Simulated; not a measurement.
C₄H₆GeO₄⁻, that is Ge(OAc)2 with one electron more. The state is a doublet with charge -1. Geometry PBE-D4/def2-SVP, that of the neutral singlet; atoms count from 1.

```xyz
15

Ge   -1.049    1.052   -1.285
O     0.979    1.908   -0.824
C     0.621    1.830    0.384
C     1.491    2.297    1.517
O    -0.543    1.319    0.657
H     2.384    2.817    1.129
H     1.803    1.418    2.117
H     0.911    2.959    2.189
O    -2.088   -0.797   -0.533
C    -1.046   -1.405   -0.904
C    -0.894   -2.895   -0.787
O    -0.064   -0.711   -1.400
H    -1.848   -3.358   -0.480
H    -0.112   -3.118   -0.031
H    -0.543   -3.316   -1.750
```

The highest occupied level of the charge -1 doublet lies above zero (up to 2.79 eV). By energy differences it is unbound by 1.05 eV (vertical, against the charge 0 singlet, at PBE0-D4/def2-SVP) and held by the finite basis.

Problem. Estimate the Mulliken populations from the PBE0/def2-SVP orbitals of the program.

Solution. 
```tsv
atom	charge (e)	spin (α − β)
Ge1	0.21	0.59
O2	-0.41	0.02
C3	0.19	0.18
C4	-0.03	-0.03
O5	-0.43	-0.02
H6	0.02	0.01
H7	0.04	0.02
H8	0.02	0.02
O9	-0.41	0.02
C10	0.19	0.18
C11	-0.03	-0.03
O12	-0.43	-0.02
H13	0.02	0.01
H14	0.04	0.02
H15	0.02	0.02
```
Mulliken values depend strongly on the basis.

Problem. Where does the spin sit?

Solution. Summed by element: Ge 0.59, O 0.00, C 0.31, H 0.09, of 1 unpaired in all. Largest on single atoms: Ge1 0.59, C3 0.18, C10 0.18.

Problem. And the Mayer bond orders between heavy atoms (over 0.3)?

Solution. Ge1–O2 0.42 (2.25 Å); Ge1–O5 0.53 (2.02 Å); Ge1–O9 0.42 (2.25 Å); Ge1–O12 0.54 (2.02 Å); O2–C3 1.55 (1.26 Å); C3–C4 1.05 (1.50 Å); C3–O5 1.37 (1.30 Å); O9–C10 1.55 (1.26 Å); C10–C11 1.05 (1.50 Å); C10–O12 1.37 (1.30 Å).
